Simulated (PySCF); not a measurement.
Molecule: `N#CC1CCCC1`, C6H9N.

Molfile (atoms numbered from 1):
```
C6H9N
     RDKit          3D

 16 16  0  0  0  0  0  0  0  0999 V2000
    2.7805    0.7289   -1.2062 N   0  0  0  0  0  0  0  0  0  0  0  0
    2.0126    0.5710   -0.3539 C   0  0  0  0  0  0  0  0  0  0  0  0
    1.0263    0.3681    0.7023 C   0  0  0  0  0  0  0  0  0  0  0  0
   -0.1778    1.3406    0.5702 C   0  0  0  0  0  0  0  0  0  0  0  0
   -1.2943    0.4881   -0.0237 C   0  0  0  0  0  0  0  0  0  0  0  0
   -1.1031   -0.8546    0.6729 C   0  0  0  0  0  0  0  0  0  0  0  0
    0.4129   -1.0642    0.6480 C   0  0  0  0  0  0  0  0  0  0  0  0
    1.5487    0.5360    1.6571 H   0  0  0  0  0  0  0  0  0  0  0  0
    0.0663    2.2331   -0.0224 H   0  0  0  0  0  0  0  0  0  0  0  0
   -0.4644    1.6831    1.5766 H   0  0  0  0  0  0  0  0  0  0  0  0
   -2.2927    0.9251    0.1269 H   0  0  0  0  0  0  0  0  0  0  0  0
   -1.1457    0.3741   -1.1110 H   0  0  0  0  0  0  0  0  0  0  0  0
   -1.4632   -0.7857    1.7134 H   0  0  0  0  0  0  0  0  0  0  0  0
   -1.6497   -1.6811    0.1954 H   0  0  0  0  0  0  0  0  0  0  0  0
    0.7129   -1.5578   -0.2881 H   0  0  0  0  0  0  0  0  0  0  0  0
    0.7786   -1.6928    1.4718 H   0  0  0  0  0  0  0  0  0  0  0  0
  1  2  3  0
  2  3  1  0
  3  4  1  0
  4  5  1  0
  5  6  1  0
  6  7  1  0
  7  3  1  0
  3  8  1  0
  4  9  1  0
  4 10  1  0
  5 11  1  0
  5 12  1  0
  6 13  1  0
  6 14  1  0
  7 15  1  0
  7 16  1  0
M  END
```

Geometry PBE0-D3(BJ)/def2-SVP throughout; GIAO in PySCF 2.14, gas phase, one conformer, non-relativistic; equivalent atoms averaged; functional PBE0.

Problem. How do the absolute shieldings σ depend on the basis set? (a selection of nuclei; ppm; last column core-seconds on shared hosts with different chips, so compare them loosely)

Solution. 
```csv
basis set,functions,N1,C2,C4/C7,C3,C5/C6,H9/H15,H10/H16,H12/H14,H11/H13,core-s
STO-3G,44,72.6,140.2,199.9,200.2,203.0,30.87,30.96,31.21,31.33,3.5
pcSseg-0,81,-39.7,53.7,158.4,164.7,163.7,31.05,30.95,31.12,31.36,7.6
6-31G,81,1.3,76.9,165.8,171.2,170.4,30.49,30.57,30.66,30.92,7.7
6-31G*,116,6.0,80.0,162.3,168.6,166.4,30.00,30.13,30.18,30.42,11
cc-pVDZ,143,0.6,77.5,163.0,168.6,167.1,29.48,29.58,29.67,29.90,18
def2-SVP,143,-4.1,75.2,162.2,169.7,166.3,29.65,29.76,29.85,30.08,17
pcSseg-1,164,-33.9,54.9,149.8,158.1,154.7,29.44,29.46,29.60,29.84,15
aug-cc-pVDZ,242,2.8,72.4,161.7,168.8,165.6,29.41,29.48,29.60,29.83,40
"6-311+G(2d,p)",243,-20.6,57.8,152.4,159.9,157.0,29.59,29.66,29.79,30.01,33
def2-TZVP,271,-23.5,57.5,151.8,159.0,156.4,29.53,29.61,29.75,29.97,48
```

Problem. Which nucleus among those listed moves most, in ppm?

Solution. N1 (nitrile nitrogen): from -39.7 ppm with pcSseg-0 to 72.6 ppm with STO-3G. The smallest spread is 1.50 ppm, at H10/H16. Proton shifts span only some 12 ppm, so a few tenths of a ppm matter as much there as several ppm in carbon.

Problem. Taking the largest basis, def2-TZVP (271 functions), as the yardstick, rank the others by their worst heavy-atom deviation.

Solution. 6-311+G(2d,p) 2.9 ppm (243 functions), pcSseg-1 10.4 ppm (164 functions), pcSseg-0 16.2 ppm (81 functions), def2-SVP 19.5 ppm (143 functions), cc-pVDZ 24.1 ppm (143 functions), 6-31G 24.8 ppm (81 functions), aug-cc-pVDZ 26.3 ppm (242 functions), 6-31G* 29.5 ppm (116 functions), STO-3G 96.1 ppm (44 functions).

A small basis that lands close on one nucleus may do so by chance; judge by the trend and by all nuclei.
